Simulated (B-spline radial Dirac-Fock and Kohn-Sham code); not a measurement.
**Scattering functions of Bh⁷¹⁺**

System: bohrium as Bh⁷¹⁺, configuration [Ar] 3d10 4s2 4p6 (predicted ground configuration).

The computed values come from a radial atomic solver: Dirac-Fock densities. f₀ is the Fourier transform of the spherical electron density, S the Waller-Hartree incoherent function, and s = sin θ/λ.

```csv
s (Å⁻¹),f₀,S
0,36.000,0.000
0.05,35.985,0.015
0.1,35.940,0.061
0.15,35.864,0.137
0.2,35.759,0.243
0.25,35.625,0.377
0.3,35.462,0.538
0.35,35.272,0.725
0.4,35.054,0.937
0.45,34.811,1.172
0.5,34.542,1.427
0.6,33.935,1.993
0.7,33.242,2.619
0.8,32.475,3.290
0.9,31.646,3.993
1,30.767,4.714
1.1,29.850,5.445
1.2,28.907,6.176
1.4,26.987,7.621
1.6,25.087,9.022
1.8,23.267,10.364
2,21.570,11.641
2.5,17.967,14.488
3,15.205,16.800
3.5,13.029,18.691
4,11.223,20.341
5,8.404,23.217
6,6.580,25.600
```

f₀ starts at the number of electrons, 36, and has fallen to half at s ≈ 2.50 Å⁻¹. The sum of ⟨r²⟩ over the electrons is 0.8215 bohr².
